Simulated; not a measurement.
The numbers below are computed, except where a source is named.
All-electron atom: Ra III in [Hg] 6p5 6f1 (not the ground configuration).

Level of theory: scalar-relativistic Kohn-Sham, PBE, spin-polarised, spherical densities, finite nucleus; open shells are filled with parallel spins first (spin-orbit coupling, left out, can overturn this in heavy ions); Fermi nuclear charge, rms radius 5.7211 fm (a radial shooting solver on a logarithmic mesh with Libxc functionals).

Energy parts (eV):
part                       energy
total                  -679234.72
kinetic                 784400.11
electron-nucleus      -1705915.27
Hartree                 254131.46
exchange-correlation    -11851.00

Orbitals (lengths in bohr, moments of r in powers of bohr):
orbital  occ.  eigenvalue (eV)   <1/r>
1s up       1        -104140.1   113.5
1s down     1        -104140.1   113.5
2s up       1        -19157.18   26.72
2s down     1        -19157.17   26.72
2p up       3        -16153.81   22.83
2p down     3        -16153.79   22.83
3s up       1        -4767.196   9.882
3s down     1        -4767.172   9.882
3p up       3        -3922.944   8.773
3p down     3        -3922.917   8.773
3d up       5        -3137.714   8.181
3d down     5        -3137.689   8.181
4s up       1        -1184.447   4.293
4s down     1        -1184.410   4.293
4p up       3        -908.0505   3.815
4p down     3        -908.0128   3.815
4d up       5        -612.1337   3.443
4d down     5        -612.0919   3.443
4f up       7        -292.3118   3.087
4f down     7        -292.2652   3.087
5s up       1        -261.8395   1.891
5s down     1        -261.7332   1.891
5p up       3        -179.2813   1.634
5p down     3        -179.1719   1.634
5d up       5         -88.7930   1.323
5d down     5         -88.6092   1.325
6s up       1         -53.9173  0.7899
6s down     1         -53.1848  0.7927
6p up       3         -34.7397  0.6403
6p down     2         -33.9201  0.6400
6f up       1          -6.0828  0.1984

The highest occupied level is 6f up at -6.083 eV. The spin density at the nucleus is -8.886 e/bohr^3 (1s -0.935, 2s 0.295, 3s 0.249, 4s 0.274, 5s 0.321, 6s -9.090). Spin moment in Bohr magnetons: 2. Summed over all electrons, <r^2> = 98.25 bohr^2, which gives a Langevin (diamagnetic) susceptibility term of -77.8 x 10^-6 cm^3/mol. The density falls to 0.001 e/bohr^3 at r = 3.90 bohr.

Time and hardware: the calculation behind this took 0.34 s (wall time) on one thread (processor not recorded).
